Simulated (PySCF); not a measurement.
# Relativistic effects on the NMR shieldings of In(SMe2)H3 ([H][In]([H])([H])<-[S](C)C, C2H9InS)

Geometry (Å), atoms numbered from 1 in this order:
```xyz
13

In    0.4765    0.7327   -2.0310
S     0.4247    0.6311    0.7187
C     0.9628   -1.0747    0.9577
C    -1.3543    0.4511    0.9579
H     0.4637   -1.7405    0.2389
H     0.7595   -1.3922    1.9902
H     2.0462   -1.0958    0.7789
H    -1.7703   -0.2707    0.2400
H    -1.5661    0.1376    1.9899
H    -1.8023    1.4379    0.7798
H     2.2009    0.6706   -2.2445
H    -0.3900    2.2281   -2.2161
H    -0.4208   -0.7674   -2.1381
```

Method: GIAO shieldings at PBE0/pcSseg-1 (x2c-TZVPall-2c with s functions decontracted on In, pcSseg-1 with s functions decontracted on S), gas phase, finite nuclei, structure from PBE0-D3(BJ)/def2-SVP; PySCF integrals, density fitting.

Equivalent atoms are averaged.

Isotropic shieldings, spin-free X2C:
| atoms | σ (ppm) |
| --- | --- |
| In1 | 2873 |
| S2 | 595.2 |
| C3/C4 | 159.5 |
| H5/H6/H7/H8/H9/H10 | 29.16 |
| H11/H12/H13 | 26.31 |

Problem. What does spin–orbit coupling add to each value?

Solution. 
| atoms | place against the nearest atom past Zn | spin change | σ, full (ppm) |
| --- | --- | --- | --- |
| In1 | itself | +796 | 3669 |
| S2 | bonded | +32.0 | 627.2 |
| C3/C4 | 2 bonds away | +1.7 | 161.1 |
| H5/H6/H7/H8/H9/H10 | 3 bonds away | -0.06 | 29.10 |
| H11/H12/H13 | bonded | -2.22 | 24.08 |

Spin change: spin–orbit X2C less spin-free X2C; at a heavy nucleus it also holds the spin-dependent field terms, which shield all compounds of the element alike (a few ppm at F already). Among H and C the largest spin change is at H11/H12/H13 (bonded): deshielded by 2.22 ppm, so its chemical shift rises against a spin-free estimate.

Problem. How much does spin–orbit coupling lower the total energy, and what happens to the HOMO–LUMO gap?

Solution. With screened-nuclear spin–orbit coupling the energy falls by 19.7 eV, nearly all of it in the cores of the heavy atoms; the gap goes from 7.26 to 7.22 eV.

Of two timed runs behind this (inputs of 13 atoms), the shorter took 54 s of wall time and the longer 2.8 min, on one thread of Arm Neoverse V1. The hosts were shared with other jobs, which can slow a run.
